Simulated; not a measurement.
Mo XVIII, 25 electrons, occupied as [Ar] 3d7 (the NIST ground configuration). All-electron calculation, scalar-relativistic Kohn-Sham, Wu-Cohen GGA, spin-polarised, spherical densities, point nucleus; open shells are filled with parallel spins first (spin-orbit coupling, left out, can overturn this in heavy ions). Program: a radial shooting solver on a logarithmic mesh with Libxc functionals.

Local quantities along the radius. ELF = 1/(1 + alpha^2) is the electron localisation function; alpha = (tau - tau_W)/tau_unif compares the Pauli kinetic energy density with that of the uniform gas (summed over spins). tau is taken from the large components.

```
   r/bohr * ELF (the largest magnitude, 1, reaches the edge; | marks zero)
 0.002097 |                                                      *
 0.002624 |                                                      *
 0.003283 |                                                      *
 0.004074 |                                                      *
 0.005097 |                                                      *
 0.006377 |                                                      *
 0.007978 |                                                      *
 0.009981 |                                                      *
  0.01249 |                                                      *
  0.01562 |                                                     *
  0.01954 |                                                     *
  0.02445 |                                                  *
  0.03059 |                                           *
  0.03827 |                             *
   0.0475 |                  *
  0.05942 |                 *
  0.07434 |                           *
    0.093 |                                      *
   0.1164 |                                          *
   0.1456 |                                    *
   0.1821 |                    *
   0.2278 |              *
    0.285 |                           *
   0.3566 |                                        *
   0.4426 |                                           *
   0.5537 |                                      *
   0.6927 |                      *
   0.8667 |    *
    1.084 *
    1.356 *
```

On this mesh the ELF has minima near r = 0.053, 0.23 bohr, which separate the shells, and maxima near 0.12 (0.78), 0.44 (0.80).

Cost: the run behind this took 0.19 s (wall time) on one thread of Arm Neoverse N1. The host was shared with other jobs, which can slow a run.
